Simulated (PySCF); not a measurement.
PySCF input for Ru(Cp)2 (C₁₀H₁₀Ru), SMILES [Ru+2].c1c[cH-]cc1.c1ccc[cH-]1 (of its parts, which are bonded in the computed structure), neutral, multiplicity 1, TDA-B3LYP/def2-SVP. Coordinates come from a B3LYP-D3(BJ)/def2-SVP optimisation. The spin state was assumed, not searched. The isomer is the one that the SMILES or the coordinates give; other isomers of the formula were not compared. The def2 effective core potentials stand for the cores of Ru; spin–orbit coupling is left out.

```python
import numpy as np
from pyscf import gto, scf, dft, tdscf

mol = gto.M(
    atom='''
    Ru    0.00000000   -0.00000000    0.00000000
    C    -0.98618035   -0.71650196   -1.82926506
    C     0.37668738   -1.15932453   -1.82926506
    C     1.21898595    0.00000000   -1.82926506
    C     0.37668737    1.15932453   -1.82926507
    C    -0.98618034    0.71650196   -1.82926506
    H    -1.86668088   -1.35622305   -1.84290267
    H     0.71300866   -2.19441498   -1.84290266
    H     2.30734446    0.00000000   -1.84290267
    H     0.71300865    2.19441498   -1.84290267
    H    -1.86668089    1.35622304   -1.84290267
    C    -0.98618035    0.71650196    1.82926506
    C     0.37668737    1.15932453    1.82926506
    C     1.21898594    0.00000000    1.82926506
    C     0.37668737   -1.15932452    1.82926506
    C    -0.98618034   -0.71650196    1.82926506
    H    -1.86668088    1.35622304    1.84290267
    H     0.71300865    2.19441498    1.84290267
    H     2.30734446    0.00000000    1.84290267
    H     0.71300865   -2.19441498    1.84290267
    H    -1.86668088   -1.35622304    1.84290267
    ''',
    basis='def2-SVP',
    ecp={'Ru': 'def2-svp'},
    charge=0,
    spin=0,
    symmetry=True,
    max_memory=1600,
    verbose=4,
)
mf = dft.RKS(mol, xc='b3lyp').density_fit(auxbasis='def2-universal-jkfit')
mf.grids.level = 3
mf.conv_tol = 1e-9
mf.max_cycle = 100
mf.kernel()
mf.grids = dft.Grids(mol).set(level=1).build(with_non0tab=True)  # coarser grid for the response kernel
td = tdscf.TDA(mf)
td.singlet = True
td.nstates = 6
td.conv_tol = 1e-4
td.kernel(x0=td.get_init_guess(mf, 11))
td.analyze()
tt = tdscf.TDA(mf)
tt.singlet = False
tt.nstates = 2
tt.conv_tol = 1e-4
tt.kernel(x0=tt.get_init_guess(mf, 7))
tt.analyze(verbose=3)
```

Log of the run:

```
PySCF version 2.14.0

[INPUT] verbose = 4
[INPUT] num. atoms = 21
[INPUT] num. electrons = 86
[INPUT] charge = 0
[INPUT] spin (= nelec alpha-beta = 2S) = 0
[INPUT] symmetry True subgroup None
[INPUT] Mole.unit = angstrom
[INPUT] Symbol           X                Y                Z      unit          X                Y                Z       unit  Magmom
[INPUT]  1 Ru     0.000000000000   0.000000000000   0.000000000000 AA    0.000000000000   0.000000000000   0.000000000000 Bohr   0.0
[INPUT]  2 C     -0.986180350000  -0.716501960000  -1.829265060000 AA   -1.863610770928  -1.353992472114  -3.456809972636 Bohr   0.0
[INPUT]  3 C      0.376687380000  -1.159324530000  -1.829265060000 AA    0.711835982780  -2.190805851190  -3.456809972636 Bohr   0.0
[INPUT]  4 C      1.218985950000   0.000000000000  -1.829265060000 AA    2.303549595193   0.000000000000  -3.456809972636 Bohr   0.0
[INPUT]  5 C      0.376687370000   1.159324530000  -1.829265070000 AA    0.711835963883   2.190805851190  -3.456809991533 Bohr   0.0
[INPUT]  6 C     -0.986180340000   0.716501960000  -1.829265060000 AA   -1.863610752030   1.353992472114  -3.456809972636 Bohr   0.0
[INPUT]  7 H     -1.866680880000  -1.356223050000  -1.842902670000 AA   -3.527515625162  -2.562890128322  -3.482581320530 Bohr   0.0
[INPUT]  8 H      0.713008660000  -2.194414980000  -1.842902660000 AA    1.347391091843  -4.146843315843  -3.482581301632 Bohr   0.0
[INPUT]  9 H      2.307344460000   0.000000000000  -1.842902670000 AA    4.360249104432   0.000000000000  -3.482581320530 Bohr   0.0
[INPUT] 10 H      0.713008650000   2.194414980000  -1.842902670000 AA    1.347391072946   4.146843315843  -3.482581320530 Bohr   0.0
[INPUT] 11 H     -1.866680890000   1.356223040000  -1.842902670000 AA   -3.527515644059   2.562890109425  -3.482581320530 Bohr   0.0
[INPUT] 12 C     -0.986180350000   0.716501960000   1.829265060000 AA   -1.863610770928   1.353992472114   3.456809972636 Bohr   0.0
[INPUT] 13 C      0.376687370000   1.159324530000   1.829265060000 AA    0.711835963883   2.190805851190   3.456809972636 Bohr   0.0
[INPUT] 14 C      1.218985940000   0.000000000000   1.829265060000 AA    2.303549576295   0.000000000000   3.456809972636 Bohr   0.0
[INPUT] 15 C      0.376687370000  -1.159324520000   1.829265060000 AA    0.711835963883  -2.190805832293   3.456809972636 Bohr   0.0
[INPUT] 16 C     -0.986180340000  -0.716501960000   1.829265060000 AA   -1.863610752030  -1.353992472114   3.456809972636 Bohr   0.0
[INPUT] 17 H     -1.866680880000   1.356223040000   1.842902670000 AA   -3.527515625162   2.562890109425   3.482581320530 Bohr   0.0
[INPUT] 18 H      0.713008650000   2.194414980000   1.842902670000 AA    1.347391072946   4.146843315843   3.482581320530 Bohr   0.0
[INPUT] 19 H      2.307344460000   0.000000000000   1.842902670000 AA    4.360249104432   0.000000000000   3.482581320530 Bohr   0.0
[INPUT] 20 H      0.713008650000  -2.194414980000   1.842902670000 AA    1.347391072946  -4.146843315843   3.482581320530 Bohr   0.0
[INPUT] 21 H     -1.866680880000  -1.356223040000   1.842902670000 AA   -3.527515625162  -2.562890109425   3.482581320530 Bohr   0.0

nuclear repulsion = 711.310353356358
point group symmetry = D5h, use subgroup C2v
symmetry origin: [ 0.00000000e+00  8.28827249e-10 -8.28827213e-10]
symmetry axis x: [-4.44742670e-10  1.00000000e+00 -2.24298452e-10]
symmetry axis y: [-1.43686589e-09  2.24298451e-10  1.00000000e+00]
symmetry axis z: [1.00000000e+00 4.44742670e-10 1.43686589e-09]
num. orbitals of irrep A1 = 66
num. orbitals of irrep A2 = 46
num. orbitals of irrep B1 = 50
num. orbitals of irrep B2 = 59
number of shells = 101
number of NR pGTOs = 367
number of NR cGTOs = 221
basis = def2-SVP
ecp = {'Ru': 'def2-svp'}


[settings echo left out]
init E= -474.130342438374
HOMO (A1) = -0.539969618830607  LUMO (A2) = -0.40291923112891  gap/eV = 3.72933
cycle= 1 E= -480.502790419017  delta_E= -6.37  |g|= 2.26  |ddm|= 7.22
HOMO (A1) = 0.125494163723996  LUMO (B1) = 0.125496980184827  gap/eV = 0.00008

WARN: A1 HOMO 0.125494163723996 > system LUMO 0.125496980184827


WARN: B1 LUMO 0.125496980184827 < system HOMO 0.125494163723996

cycle= 2 E= -468.506007184028  delta_E=   12  |g|= 5.35  |ddm|=   43
HOMO (A1) = -0.30899214223512  LUMO (A2) = -0.115865781926515  gap/eV = 5.25524
cycle= 3 E= -481.381020868778  delta_E= -12.9  |g|= 1.27  |ddm|= 42.8
HOMO (A1) = -0.22634609281203  LUMO (B2) = -0.0379820350084579  gap/eV = 5.12565
cycle= 4 E= -481.672045096421  delta_E= -0.291  |g|= 0.583  |ddm|= 1.83
HOMO (A1) = -0.219880312965444  LUMO (A2) = -0.00355925819664504  gap/eV = 5.88640
cycle= 5 E= -481.740744688931  delta_E= -0.0687  |g|= 0.314  |ddm|= 0.895
HOMO (A1) = -0.207764320832743  LUMO (A2) = 0.00599143514357658  gap/eV = 5.81659
cycle= 6 E= -481.761303564477  delta_E= -0.0206  |g|= 0.044  |ddm|= 0.286
HOMO (A1) = -0.207481269544066  LUMO (B2) = 0.00471172805479281  gap/eV = 5.77407
cycle= 7 E= -481.761580846176  delta_E= -0.000277  |g|= 0.0308  |ddm|= 0.116
HOMO (A1) = -0.205531490192124  LUMO (A2) = 0.00608184540970091  gap/eV = 5.75829
cycle= 8 E= -481.761783447156  delta_E= -0.000203  |g|= 0.00584  |ddm|= 0.0311
HOMO (A1) = -0.204974265996698  LUMO (B2) = 0.00658028204913297  gap/eV = 5.75669
cycle= 9 E= -481.761791020884  delta_E= -7.57e-06  |g|= 0.00146  |ddm|= 0.00908
HOMO (A1) = -0.204947542772827  LUMO (A2) = 0.00660734078143754  gap/eV = 5.75670
cycle= 10 E= -481.761791462896  delta_E= -4.42e-07  |g|= 0.00048  |ddm|= 0.00188
HOMO (A1) = -0.205004416108562  LUMO (A2) = 0.00655843207923779  gap/eV = 5.75692
cycle= 11 E= -481.761791515823  delta_E= -5.29e-08  |g|= 2.77e-05  |ddm|= 0.000531
HOMO (A1) = -0.205004575385262  LUMO (A2) = 0.0065571599995522  gap/eV = 5.75689
cycle= 12 E= -481.761791515828  delta_E= -5e-12  |g|= 3e-05  |ddm|= 0.000132
HOMO (A1) = -0.205001673947994  LUMO (A2) = 0.00655917440174925  gap/eV = 5.75686
Extra cycle  E= -481.761791515161  delta_E= 6.67e-10  |g|= 6.17e-05  |ddm|= 0.000204
converged SCF energy = -481.761791515161
tot grids = 84608


******** <class 'pyscf.tdscf.rks.TDA'> for <class 'pyscf.df.df_jk.DFSymAdaptedRKS'> ********
nstates = 6 singlet
deg_eia_thresh = 1.000e-03
wfnsym = None
conv_tol = 0.0001
eigh lindep = 1e-12
eigh level_shift = 0
eigh max_cycle = 100


Excitation energies (eV)
[3.78256669 3.78257689 3.80816143 3.80817207 4.4549136  4.45492167]

** Singlet excitation energies and oscillator strengths **
Excited State   1:   A2      3.78257 eV    327.78 nm  f=0.0000
      42 -> 45        0.49808
      43 -> 44        0.49982
Excited State   2:   B2      3.78258 eV    327.78 nm  f=0.0000
      42 -> 44        0.49816
      43 -> 45       -0.49974
Excited State   3:   A2      3.80816 eV    325.57 nm  f=0.0000
      41 -> 44        0.63122
      42 -> 45       -0.22465
      43 -> 44        0.22077
Excited State   4:   B2      3.80817 eV    325.57 nm  f=0.0000
      41 -> 45        0.63124
      42 -> 44       -0.22450
      43 -> 45       -0.22086
Excited State   5:   A2      4.45491 eV    278.31 nm  f=0.0000
      41 -> 44       -0.31531
      42 -> 45       -0.44620
      43 -> 44        0.44618
Excited State   6:   B2      4.45492 eV    278.31 nm  f=0.0000
      41 -> 45        0.31527
      42 -> 44        0.44618
      43 -> 45        0.44623

** Transition electric dipole moments (AU) **
state          X           Y           Z        Dip. S.      Osc.
  1         0.0000     -0.0000      0.0000      0.0000      0.0000
  2         0.0000      0.0000     -0.0000      0.0000      0.0000
  3         0.0000      0.0000      0.0000      0.0000      0.0000
  4        -0.0000      0.0000     -0.0000      0.0000      0.0000
  5        -0.0000     -0.0000     -0.0000      0.0000      0.0000
  6        -0.0000      0.0000      0.0000      0.0000      0.0000

WARN: ECP detected. Skipping calculation of transition velocity and magnetic dipole moments, which have not yet been implemented.



******** <class 'pyscf.tdscf.rks.TDA'> for <class 'pyscf.df.df_jk.DFSymAdaptedRKS'> ********
nstates = 2 triplet
deg_eia_thresh = 1.000e-03
wfnsym = None
conv_tol = 0.0001
eigh lindep = 1e-12
eigh level_shift = 0
eigh max_cycle = 100


Excitation energies (eV)
[3.32901439 3.3290234 ]

** Triplet excitation energies and oscillator strengths **
Excited State   1:   A2      3.32901 eV    372.44 nm  f=0.0000
Excited State   2:   B2      3.32902 eV    372.43 nm  f=0.0000
```

The calculation finished and met its thresholds.
